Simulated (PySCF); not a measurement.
A calculated (B97-3, PySCF 2.14, cc-pVDZ-X2C, scalar relativity by spin-free X2C-1e) atom or ion has these occupied shells.

| shell | electrons | orbital energy (eV) | rms radius, mean of both spins (bohr) |
| --- | --- | --- | --- |
| 1s α | 1 | -118674.5 | 0.0150 |
| 1s β | 1 | -118674.5 | 0.0150 |
| 2s α | 1 | -22339.9 | 0.0609 |
| 2s β | 1 | -22339.9 | 0.0609 |
| 2p α | 3 | -18666.6 | 0.0575 |
| 2p β | 3 | -18666.5 | 0.0575 |
| 3s α | 1 | -5699.1 | 0.155 |
| 3s β | 1 | -5698.6 | 0.155 |
| 3p α | 3 | -4673.0 | 0.161 |
| 3p β | 3 | -4672.5 | 0.161 |
| 3d α | 5 | -3725.2 | 0.147 |
| 3d β | 5 | -3724.7 | 0.147 |
| 4s α | 1 | -1487.0 | 0.334 |
| 4s β | 1 | -1486.7 | 0.334 |
| 4p α | 3 | -1148.1 | 0.360 |
| 4p β | 3 | -1147.8 | 0.360 |
| 4d α | 5 | -790.37 | 0.377 |
| 4d β | 5 | -790.02 | 0.377 |
| 4f α | 7 | -422.31 | 0.376 |
| 4f β | 7 | -421.68 | 0.376 |
| 5s α | 1 | -350.09 | 0.693 |
| 5s β | 1 | -348.51 | 0.693 |
| 5p α | 3 | -243.43 | 0.777 |
| 5p β | 3 | -241.34 | 0.777 |
| 5d α | 5 | -126.01 | 0.920 |
| 5d β | 5 | -122.98 | 0.920 |
| 6s α | 1 | -69.879 | 1.53 |
| 6s β | 1 | -67.322 | 1.53 |
| 6p α | 3 | -42.726 | 1.85 |
| 6p β | 3 | -40.823 | 1.85 |
| 5f α | 4 | -23.269 | 1.47 |
| 7p α | 1 | -12.476 | 4.52 |

Task: Name the element and its charge.

Result: Np(2+) (neptunium, charge +2), in [Rn] 5f4 7p1, one real determinant (an excited configuration).
